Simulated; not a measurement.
def2 core potentials replace the inner electrons of Sn.

Species: drum (HSn)5(but-3-enylSn)O6(HCO2)6 (charge 0, multiplicity 1).

All values below come from an electronic-structure code with PBE-D3(BJ)/def2-SVP. No frequencies were computed at this level.

Input:
```yaml
crystal:
  periodic: [false, false, false]
  atoms:
    - { symbol: Sn, position_ang: [1.7348, -0.1271, 0.0983] }
    - { symbol: O, position_ang: [0.3613, 1.4707, 0.0983] }
    - { symbol: Sn, position_ang: [-1.7092, 1.8613, 0.0983] }
    - { symbol: O, position_ang: [-2.4062, -0.1271, 0.0983] }
    - { symbol: Sn, position_ang: [-1.7092, -2.1155, 0.0983] }
    - { symbol: O, position_ang: [0.3613, -1.7249, 0.0983] }
    - { symbol: O, position_ang: [1.2838, -0.1271, -2.0017] }
    - { symbol: Sn, position_ang: [0.5868, 1.8613, -2.0017] }
    - { symbol: O, position_ang: [-1.4837, 1.4707, -2.0017] }
    - { symbol: Sn, position_ang: [-2.8572, -0.1271, -2.0017] }
    - { symbol: O, position_ang: [-1.4837, -1.7249, -2.0017] }
    - { symbol: Sn, position_ang: [0.5868, -2.1155, -2.0017] }
    - { symbol: O, position_ang: [3.4415, 1.2296, -0.1958] }
    - { symbol: O, position_ang: [2.6151, 2.661, -1.7076] }
    - { symbol: C, position_ang: [3.5306, 2.2353, -0.9517] }
    - { symbol: H, position_ang: [4.4659, 2.7753, -0.9517] }
    - { symbol: O, position_ang: [0.2652, 4.0177, -1.7076] }
    - { symbol: O, position_ang: [-1.3877, 4.0177, -0.1958] }
    - { symbol: C, position_ang: [-0.5612, 4.5977, -0.9517] }
    - { symbol: H, position_ang: [-0.5612, 5.6777, -0.9517] }
    - { symbol: O, position_ang: [-3.7375, 2.661, -0.1958] }
    - { symbol: O, position_ang: [-4.5639, 1.2296, -1.7076] }
    - { symbol: C, position_ang: [-4.653, 2.2353, -0.9517] }
    - { symbol: H, position_ang: [-5.5883, 2.7753, -0.9517] }
    - { symbol: O, position_ang: [-4.5639, -1.4838, -1.7076] }
    - { symbol: O, position_ang: [-3.7375, -2.9152, -0.1958] }
    - { symbol: C, position_ang: [-4.653, -2.4895, -0.9517] }
    - { symbol: H, position_ang: [-5.5883, -3.0295, -0.9517] }
    - { symbol: O, position_ang: [-1.3877, -4.2719, -0.1958] }
    - { symbol: O, position_ang: [0.2652, -4.2719, -1.7076] }
    - { symbol: C, position_ang: [-0.5612, -4.8519, -0.9517] }
    - { symbol: H, position_ang: [-0.5612, -5.9319, -0.9517] }
    - { symbol: O, position_ang: [2.6151, -2.9152, -1.7076] }
    - { symbol: O, position_ang: [3.4415, -1.4838, -0.1958] }
    - { symbol: C, position_ang: [3.5306, -2.4895, -0.9517] }
    - { symbol: H, position_ang: [4.4659, -3.0295, -0.9517] }
    - { symbol: H, position_ang: [-2.0601, 2.469, 1.6577] }
    - { symbol: H, position_ang: [-2.0601, -2.7232, 1.6577] }
    - { symbol: H, position_ang: [0.9376, 2.469, -3.5611] }
    - { symbol: H, position_ang: [-3.5589, -0.1271, -3.5611] }
    - { symbol: H, position_ang: [0.9376, -2.7232, -3.5611] }
    - { symbol: C, position_ang: [2.6171, -0.1271, 2.0589] }
    - { symbol: C, position_ang: [1.6849, 0.3288, 3.1849] }
    - { symbol: C, position_ang: [2.3838, 0.2907, 4.5145] }
    - { symbol: C, position_ang: [2.6063, 1.3692, 5.2759] }
    - { symbol: H, position_ang: [3.5029, 0.5197, 2.0352] }
    - { symbol: H, position_ang: [2.9783, -1.141, 2.2712] }
    - { symbol: H, position_ang: [1.3088, 1.3394, 2.9788] }
    - { symbol: H, position_ang: [0.8059, -0.3261, 3.2404] }
    - { symbol: H, position_ang: [2.7146, -0.6831, 4.8708] }
    - { symbol: H, position_ang: [3.113, 1.2788, 6.2319] }
    - { symbol: H, position_ang: [2.292, 2.3616, 4.968] }
basis:
  gaussian: { orbitals: def2-svp }
hamiltonian:
  xc: pbe
  dispersion: d3bj
relax:
  max_steps: 150
  f_tol: 0.02
scf:
  lower_state_search: "off"
```

Output:

```
[...]
reference -82424.88818790 eV, -3029.0587713095 hartree; 177, 177 occupied and 461, 461 virtual orbitals, 6944 factors
relax step  22: F+E_penalty+E_count = -82427.46037162 eV  Δ(F+E_penalty+E_count) = -4.815e-4 eV  max|allowed force component| = 8.315e-2 eV/Å  Δτ_max = 0.0924 Å  (22 SCF iters, accepted)
these checks for a lower state are left out or cut short: stability, starts, cluster_reference, orbital_swaps, neighbouring_geometries, increment
6944 factors; their error is unknown
mean field -82424.88821001 eV, -3029.0587721220 hartree, gradient 2.5e-6 eV, S^2 0.000000; 0 other end points of the search recorded, 0 dependent functions left out
reference -82424.88830686 eV, -3029.0587756813 hartree; 177, 177 occupied and 461, 461 virtual orbitals, 6944 factors
relax step  23: F+E_penalty+E_count = -82427.46071317 eV  Δ(F+E_penalty+E_count) = -3.415e-4 eV  max|allowed force component| = 6.353e-2 eV/Å  Δτ_max = 0.0325 Å  (23 SCF iters, accepted)
these checks for a lower state are left out or cut short: stability, starts, cluster_reference, orbital_swaps, neighbouring_geometries, increment
6944 factors; their error is unknown
mean field evaluation 192: about -82424.8888 eV, gradient 2.1e-3 eV
mean field -82424.88878420 eV, -3029.0587932230 hartree, gradient 2.5e-6 eV, S^2 0.000000; 0 other end points of the search recorded, 0 dependent functions left out
reference -82424.88888101 eV, -3029.0587967808 hartree; 177, 177 occupied and 461, 461 virtual orbitals, 6944 factors
relax step  24: F+E_penalty+E_count = -82427.46137551 eV  Δ(F+E_penalty+E_count) = -6.623e-4 eV  max|allowed force component| = 6.739e-2 eV/Å  Δτ_max = 0.0321 Å  (23 SCF iters, accepted)
these checks for a lower state are left out or cut short: stability, starts, cluster_reference, orbital_swaps, neighbouring_geometries, increment
6944 factors; their error is unknown
mean field -82424.88918205 eV, -3029.0588078440 hartree, gradient 2.4e-6 eV, S^2 0.000000; 0 other end points of the search recorded, 0 dependent functions left out
reference -82424.88927880 eV, -3029.0588113994 hartree; 177, 177 occupied and 461, 461 virtual orbitals, 6944 factors
relax step  25: F+E_penalty+E_count = -82427.46154687 eV  Δ(F+E_penalty+E_count) = -1.714e-4 eV  max|allowed force component| = 5.737e-2 eV/Å  Δτ_max = 0.0714 Å  (22 SCF iters, accepted)
these checks for a lower state are left out or cut short: stability, starts, cluster_reference, orbital_swaps, neighbouring_geometries, increment
6944 factors; their error is unknown
mean field -82424.88941723 eV, -3029.0588164864 hartree, gradient 2.4e-6 eV, S^2 0.000000; 0 other end points of the search recorded, 0 dependent functions left out
reference -82424.88951392 eV, -3029.0588200399 hartree; 177, 177 occupied and 461, 461 virtual orbitals, 6944 factors
relax step  26: F+E_penalty+E_count = -82427.46120651 eV  Δ(F+E_penalty+E_count) = +3.404e-4 eV  max|allowed force component| = 7.047e-2 eV/Å  Δτ_max = 0.1241 Å  (22 SCF iters, rejected (line search))
these checks for a lower state are left out or cut short: stability, starts, cluster_reference, orbital_swaps, neighbouring_geometries, increment
6944 factors; their error is unknown
mean field -82424.88984397 eV, -3029.0588321691 hartree, gradient 2.5e-6 eV, S^2 0.000000; 0 other end points of the search recorded, 0 dependent functions left out
reference -82424.88994070 eV, -3029.0588357236 hartree; 177, 177 occupied and 461, 461 virtual orbitals, 6944 factors
relax step  27: F+E_penalty+E_count = -82427.46193631 eV  Δ(F+E_penalty+E_count) = -3.894e-4 eV  max|allowed force component| = 2.845e-2 eV/Å  Δτ_max = 0.0605 Å  (23 SCF iters, accepted)
these checks for a lower state are left out or cut short: stability, starts, cluster_reference, orbital_swaps, neighbouring_geometries, increment
6944 factors; their error is unknown
mean field -82424.88997713 eV, -3029.0588370624 hartree, gradient 2.4e-6 eV, S^2 0.000000; 0 other end points of the search recorded, 0 dependent functions left out
reference -82424.89007381 eV, -3029.0588406154 hartree; 177, 177 occupied and 461, 461 virtual orbitals, 6944 factors
relax step  28: F+E_penalty+E_count = -82427.46176554 eV  Δ(F+E_penalty+E_count) = +1.708e-4 eV  max|allowed force component| = 7.458e-2 eV/Å  Δτ_max = 0.0594 Å  (23 SCF iters, rejected (line search))
these checks for a lower state are left out or cut short: stability, starts, cluster_reference, orbital_swaps, neighbouring_geometries, increment
6944 factors; their error is unknown
mean field evaluation 224: about -82425.1132 eV, gradient 5.1e-3 eV
mean field -82424.88973997 eV, -3029.0588283472 hartree, gradient 2.5e-6 eV, S^2 0.000000; 0 other end points of the search recorded, 0 dependent functions left out
reference -82424.88983667 eV, -3029.0588319005 hartree; 177, 177 occupied and 461, 461 virtual orbitals, 6944 factors
relax step  29: F+E_penalty+E_count = -82427.46189046 eV  Δ(F+E_penalty+E_count) = +4.585e-5 eV  max|allowed force component| = 6.340e-2 eV/Å  Δτ_max = 0.0296 Å  (24 SCF iters, rejected (line search))
these checks for a lower state are left out or cut short: stability, starts, cluster_reference, orbital_swaps, neighbouring_geometries, increment
6944 factors; their error is unknown
mean field -82424.89021117 eV, -3029.0588456633 hartree, gradient 2.5e-6 eV, S^2 0.000000; 0 other end points of the search recorded, 0 dependent functions left out
reference -82424.89030787 eV, -3029.0588492168 hartree; 177, 177 occupied and 461, 461 virtual orbitals, 6944 factors
relax step  30: F+E_penalty+E_count = -82427.46233955 eV  Δ(F+E_penalty+E_count) = -4.032e-4 eV  max|allowed force component| = 9.261e-3 eV/Å  Δτ_max = 0.0145 Å  (25 SCF iters, accepted)
these checks for a lower state are left out or cut short: stability, starts, cluster_reference, orbital_swaps, neighbouring_geometries, increment
6944 factors; their error is unknown
mean field -82424.89045946 eV, -3029.0588547878 hartree, gradient 2.5e-6 eV, S^2 0.000000; 0 other end points of the search recorded, 0 dependent functions left out
reference -82424.89055614 eV, -3029.0588583408 hartree; 177, 177 occupied and 461, 461 virtual orbitals, 6944 factors
relax step  31: F+E_penalty+E_count = -82427.46242672 eV  Δ(F+E_penalty+E_count) = -8.716e-5 eV  max|allowed force component| = 3.048e-2 eV/Å  Δτ_max = 0.0366 Å  (23 SCF iters, accepted)
these checks for a lower state are left out or cut short: stability, starts, cluster_reference, orbital_swaps, neighbouring_geometries, increment
6944 factors; their error is unknown
mean field -82424.89054690 eV, -3029.0588580011 hartree, gradient 1.6e-6 eV, S^2 0.000000; 0 other end points of the search recorded, 0 dependent functions left out
reference -82424.89064357 eV, -3029.0588615539 hartree; 177, 177 occupied and 461, 461 virtual orbitals, 6944 factors
relax step  32: F+E_penalty+E_count = -82427.46247784 eV  Δ(F+E_penalty+E_count) = -5.112e-5 eV  max|allowed force component| = 3.223e-2 eV/Å  Δτ_max = 0.0168 Å  (16 SCF iters, accepted)
these checks for a lower state are left out or cut short: stability, starts, cluster_reference, orbital_swaps, neighbouring_geometries, increment
6944 factors; their error is unknown
mean field evaluation 256: about -82424.8908 eV, gradient 2.4e-6 eV
mean field -82424.89076885 eV, -3029.0588661575 hartree, gradient 2.4e-6 eV, S^2 0.000000; 0 other end points of the search recorded, 0 dependent functions left out
reference -82424.89086549 eV, -3029.0588697092 hartree; 177, 177 occupied and 461, 461 virtual orbitals, 6944 factors
relax step  33: F+E_penalty+E_count = -82427.46261694 eV  Δ(F+E_penalty+E_count) = -1.391e-4 eV  max|allowed force component| = 2.286e-2 eV/Å  Δτ_max = 0.0652 Å  (22 SCF iters, accepted)
these checks for a lower state are left out or cut short: stability, starts, cluster_reference, orbital_swaps, neighbouring_geometries, increment
6944 factors; their error is unknown
mean field -82424.89077463 eV, -3029.0588663701 hartree, gradient 2.7e-6 eV, S^2 0.000000; 0 other end points of the search recorded, 0 dependent functions left out
reference -82424.89087127 eV, -3029.0588699214 hartree; 177, 177 occupied and 461, 461 virtual orbitals, 6944 factors
relax step  34: F+E_penalty+E_count = -82427.46267002 eV  Δ(F+E_penalty+E_count) = -5.308e-5 eV  max|allowed force component| = 1.732e-2 eV/Å  Δτ_max = 0.0115 Å  (15 SCF iters, accepted)
Total energy: -82427.46276665 eV, -3029.1533853335 hartree
Atom 0 at     1.978735    -0.102592     0.017854 Å, force    -0.002422    -0.000998     0.000297 eV/Å
Atom 1 at     0.680966     1.599601    -0.133900 Å, force     0.003363    -0.000235    -0.002414 eV/Å
Atom 2 at    -1.377047     1.887249     0.318984 Å, force     0.003079    -0.000480    -0.003669 eV/Å
Atom 3 at    -2.232965    -0.058744     0.187092 Å, force    -0.001002     0.003065     0.000748 eV/Å
Atom 4 at    -1.405888    -2.011733     0.390041 Å, force    -0.001331     0.001685    -0.000266 eV/Å
Atom 5 at     0.653783    -1.787349    -0.080059 Å, force     0.000123    -0.000131    -0.000354 eV/Å
Atom 6 at     1.454701    -0.132722    -2.053058 Å, force     0.000942    -0.000428     0.001346 eV/Å
Atom 7 at     0.624277     1.817332    -2.261716 Å, force    -0.001567    -0.000296     0.003020 eV/Å
Atom 8 at    -1.443211     1.585480    -1.796546 Å, force    -0.004619    -0.000235    -0.000485 eV/Å
Atom 9 at    -2.750392    -0.092516    -1.891930 Å, force     0.003468    -0.002789     0.001849 eV/Å
Atom 10 at    -1.474633    -1.788521    -1.735472 Å, force     0.001785    -0.000528     0.001583 eV/Å
Atom 11 at     0.587878    -2.074926    -2.195256 Å, force     0.000739     0.001542    -0.000224 eV/Å
Atom 12 at     3.627342     1.299568    -0.511525 Å, force    -0.003000     0.002198    -0.005798 eV/Å
Atom 13 at     2.705665     2.561224    -2.178992 Å, force    -0.003822    -0.001659    -0.000925 eV/Å
Atom 14 at     3.637207     2.197918    -1.402019 Å, force     0.006760    -0.003682     0.007161 eV/Å
Atom 15 at     4.604121     2.751371    -1.521481 Å, force    -0.000574     0.000883    -0.000903 eV/Å
Atom 16 at     0.291102     3.984894    -1.956152 Å, force     0.000947     0.000803     0.002438 eV/Å
Atom 17 at    -1.015830     4.036914    -0.081729 Å, force     0.000981    -0.000454     0.001867 eV/Å
Atom 18 at    -0.358957     4.554870    -1.031748 Å, force    -0.003743     0.000104    -0.004716 eV/Å
Atom 19 at    -0.352627     5.674824    -1.058936 Å, force     0.001503    -0.000107     0.001302 eV/Å
Atom 20 at    -3.453217     2.648348     0.192342 Å, force     0.002370    -0.001136     0.001691 eV/Å
Atom 21 at    -4.377482     1.335019    -1.433633 Å, force    -0.000632     0.000093     0.001324 eV/Å
Atom 22 at    -4.381949     2.268690    -0.578857 Å, force    -0.001278     0.002308    -0.001756 eV/Å
Atom 23 at    -5.342634     2.838469    -0.493536 Å, force    -0.000471    -0.000748    -0.000289 eV/Å
Atom 24 at    -4.399672    -1.474416    -1.371388 Å, force    -0.001378     0.002677     0.000764 eV/Å
Atom 25 at    -3.495017    -2.737428     0.305434 Å, force     0.001128     0.002983     0.000440 eV/Å
Atom 26 at    -4.419160    -2.370872    -0.478309 Å, force     0.001552    -0.009155    -0.001767 eV/Å
Atom 27 at    -5.390077    -2.918213    -0.365986 Å, force    -0.001226     0.003279    -0.000476 eV/Å
Atom 28 at    -1.088385    -4.180434     0.072428 Å, force     0.001168     0.001568    -0.000628 eV/Å
Atom 29 at     0.213750    -4.223393    -1.806467 Å, force    -0.000641     0.001145     0.002070 eV/Å
Atom 30 at    -0.443280    -4.745442    -0.859122 Å, force    -0.002529    -0.002537    -0.003183 eV/Å
Atom 31 at    -0.456891    -5.865534    -0.842736 Å, force     0.001172    -0.000382     0.000679 eV/Å
Atom 32 at     2.656464    -2.849699    -2.093149 Å, force    -0.003577    -0.001059     0.001462 eV/Å
Atom 33 at     3.606510    -1.543208    -0.476526 Å, force    -0.004811    -0.002973    -0.000666 eV/Å
Atom 34 at     3.597820    -2.472389    -1.334458 Å, force     0.009849     0.008667    -0.001431 eV/Å
Atom 35 at     4.556306    -3.043008    -1.440937 Å, force    -0.001648    -0.003754     0.001224 eV/Å
Atom 36 at    -1.324923     2.120708     2.019781 Å, force    -0.000134     0.000413     0.001726 eV/Å
Atom 37 at    -1.341028    -2.166665     2.100941 Å, force     0.000109    -0.000619     0.000791 eV/Å
Atom 38 at     0.552944     1.959628    -3.972353 Å, force    -0.000106     0.000490    -0.000399 eV/Å
Atom 39 at    -3.134525    -0.121684    -3.565955 Å, force    -0.000691     0.000160    -0.001813 eV/Å
Atom 40 at     0.509240    -2.276766    -3.899280 Å, force     0.000283     0.000038    -0.000968 eV/Å
Atom 41 at     2.445434    -0.108707     2.127646 Å, force    -0.002350     0.000105     0.012947 eV/Å
Atom 42 at     1.227361     0.191917     3.008697 Å, force     0.010736    -0.003540    -0.010587 eV/Å
Atom 43 at     1.566557     0.128694     4.474172 Å, force    -0.003443     0.012949     0.001897 eV/Å
Atom 44 at     1.492520     1.165145     5.327137 Å, force     0.000079    -0.012678    -0.011455 eV/Å
Atom 45 at     3.250187     0.641677     2.257464 Å, force    -0.011565    -0.011769     0.000057 eV/Å
Atom 46 at     2.869863    -1.115472     2.316957 Å, force    -0.005849     0.017321    -0.001870 eV/Å
Atom 47 at     0.815227     1.194523     2.768164 Å, force     0.003392    -0.015784     0.001864 eV/Å
Atom 48 at     0.420662    -0.547269     2.794299 Å, force     0.008595     0.009058     0.001462 eV/Å
Atom 49 at     1.918587    -0.853015     4.843964 Å, force    -0.003223     0.013497     0.000059 eV/Å
Atom 50 at     1.764214     1.058783     6.388845 Å, force    -0.000929     0.003936     0.000117 eV/Å
Atom 51 at     1.150667     2.159674     4.992366 Å, force     0.004435    -0.012816     0.004860 eV/Å
Dipole moment:     0.130120    -0.008228     0.190996 e Å
Checks for a lower state left out: stability, starts, cluster_reference, orbital_swaps, neighbouring_geometries, increment
```

Cost: very roughly 40 core-minutes.
